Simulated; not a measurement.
Am, configuration [Rn] 5f6 6d1 7s2 (not the ground configuration). All-electron calculation, scalar-relativistic Kohn-Sham, BLYP, spin-polarised, spherical densities, finite nucleus; open shells are filled with parallel spins first (spin-orbit coupling, left out, can overturn this in heavy ions); Fermi nuclear charge, rms radius 5.9048 fm. Program: a radial shooting solver on a logarithmic mesh with Libxc functionals.

Local quantities along the radius. ELF = 1/(1 + alpha^2) is the electron localisation function; alpha = (tau - tau_W)/tau_unif compares the Pauli kinetic energy density with that of the uniform gas (summed over spins). tau is taken from the large components.

```
   r/bohr * ELF (the largest magnitude, 1, reaches the edge; | marks zero)
 0.001178 |                                                      *
 0.001635 |                                                      *
 0.002251 |                                                      *
   0.0031 |                                                      *
  0.00427 |                                                      *
  0.00588 |                                                     *
 0.008097 |                                                  *
  0.01124 |                                      *
  0.01548 |                     *
  0.02132 |                   *
  0.02936 |                                  *
  0.04043 |                                        *
  0.05568 |                            *
  0.07667 |                   *
   0.1064 |                                   *
   0.1466 |                               *
   0.2019 |                 *
    0.278 |                                     *
   0.3828 |                              *
   0.5272 |                 *
   0.7318 |                                  *
    1.008 |                        *
    1.388 |                           *
    1.911 |                           *
    2.632 |            *
    3.625 |                 *
    5.032 |                             *
    6.929 |             *
    9.543 |*
    13.14 *
```

On this mesh the ELF has minima near r = 0.018, 0.077, 0.20, 0.53, 1.2, 3.1 bohr, which separate the shells, and maxima near 0.040 (0.74), 0.12 (0.70), 0.33 (0.71), 0.73 (0.64), 1.6 (0.56), 5.0 (0.55).

Time and hardware: the run behind this took 0.49 s on one thread (processor not recorded).
